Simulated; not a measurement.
Pb II, 81 electrons, occupied as [Hg] 6p1. All-electron calculation, scalar-relativistic Kohn-Sham, OLYP, spin-unpolarised, spherical densities, finite nucleus; Fermi nuclear charge, rms radius 5.5012 fm. Program: a radial shooting solver on a logarithmic mesh with Libxc functionals.

Radial electron density D(r) = 4 pi r^2 rho(r):

r (bohr),D(r) (e/bohr)
0.001136,14.84
0.001322,18.37
0.001551,22.86
0.001806,27.96
0.002103,33.96
0.002467,41.31
0.002872,49.27
0.003344,58.12
0.003893,67.70
0.004568,78.22
0.005318,88.18
0.006192,97.49
0.007266,105.8
0.008459,111.5
0.009847,114.4
0.01146,114.3
0.01345,111.3
0.01566,106.9
0.01823,102.8
0.0214,101.7
0.02491,105.7
0.029,115.5
0.03376,129.8
0.03961,145.1
0.04612,154.4
0.05369,154.2
0.063,143.7
0.07335,130.1
0.08539,121.9
0.0994,125.3
0.1167,137.8
0.1358,145.8
0.1581,138.4
0.1855,114.4
0.216,90.94
0.2514,82.21
0.2927,89.07
0.3435,97.59
0.3999,92.15
0.4655,72.91
0.5463,49.57
0.636,34.64
0.7404,28.05
0.8619,25.10
1.011,21.42
1.178,16.56
1.371,11.61
1.609,7.484
1.873,4.810
2.18,3.050
2.538,1.877
2.979,1.058
3.467,0.5691
4.037,0.2829
4.737,0.1231
5.515,0.04927
6.42,0.01640
7.474,0.004243
8.771,0.0007299

D(r) has 4 maxima, at r = 0.0106, 0.0496, 0.138, 0.352 bohr, and minima at 0.0206, 0.0882, 0.249 bohr, inside which lie 1.87, 10.96, 29.97 electrons.

The run behind this took 0.21 s on one thread (processor not recorded).
